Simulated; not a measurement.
Ce7+, configuration [Kr] 4d9 5s2 5p4 (not the ground configuration).

Calculated with a radial shooting solver on a logarithmic mesh with Libxc functionals: Dirac Kohn-Sham, RPBE, spin-unpolarised, spherical densities, point nucleus; open shells are shared between the two j in proportion to 2j + 1.

Energy parts (hartree):
| part | energy |
|---|---|
| total | -8850.1422 |
| kinetic | 9497.6376 |
| electron-nucleus | -21362.7901 |
| Hartree | 3221.5649 |
| exchange-correlation | -206.5546 |

Orbitals (lengths in bohr, moments of r in powers of bohr; r(90%) holds 90 % of the orbital's charge):
| orbital | occ. | eigenvalue (hartree) | r(90%) | small-component weight |
|---|---|---|---|---|
| 1s1/2 | 2 | -1482.730 | 0.0443 | 4.61e-02 |
| 2s1/2 | 2 | -240.7139 | 0.163 | 1.00e-02 |
| 2p1/2 | 2 | -227.4566 | 0.145 | 1.00e-02 |
| 2p3/2 | 4 | -211.0473 | 0.153 | 9.44e-03 |
| 3s1/2 | 2 | -54.99017 | 0.409 | 3.07e-03 |
| 3p1/2 | 2 | -49.38621 | 0.403 | 3.01e-03 |
| 3p3/2 | 4 | -46.15742 | 0.420 | 2.84e-03 |
| 3d3/2 | 4 | -36.38090 | 0.393 | 2.72e-03 |
| 3d5/2 | 6 | -35.68743 | 0.398 | 2.67e-03 |
| 4s1/2 | 2 | -14.13997 | 0.904 | 9.67e-04 |
| 4p1/2 | 2 | -12.04190 | 0.939 | 9.04e-04 |
| 4p3/2 | 4 | -11.32752 | 0.976 | 8.52e-04 |
| 4d3/2 | 3.6 | -7.86824 | 1.07 | 7.18e-04 |
| 4d5/2 | 5.4 | -7.73909 | 1.08 | 7.05e-04 |
| 4f5/2 | 0 | -3.76172 | 1.38 | 4.52e-04 |
| 4f7/2 | 0 | -3.74423 | 1.38 | 4.48e-04 |
| 5s1/2 | 2 | -4.59918 | 1.93 | 2.73e-04 |
| 5p1/2 | 1.33333 | -3.92479 | 2.08 | 2.41e-04 |
| 5p3/2 | 2.66667 | -3.77502 | 2.15 | 2.29e-04 |
| 5d3/2 | 0 | -2.74544 | 2.56 | 1.73e-04 |
| 5d5/2 | 0 | -2.72156 | 2.58 | 1.71e-04 |
| 6s1/2 | 0 | -2.17760 | 3.58 | 1.05e-04 |
| 6p1/2 | 0 | -1.92395 | 3.86 | 9.52e-05 |
| 6p3/2 | 0 | -1.87423 | 3.95 | 9.22e-05 |

The highest occupied level is 5p3/2 at -102.72 eV. Summed over all electrons, <r^2> = 25.17 bohr^2, which gives a Langevin (diamagnetic) susceptibility term of -19.9 x 10^-6 cm^3/mol.

Run on one thread of a shared host, so times are rough (Arm Neoverse V2): 0.15 s of CPU time, 0.15 s wall, 14 iterations on 2476 mesh points.
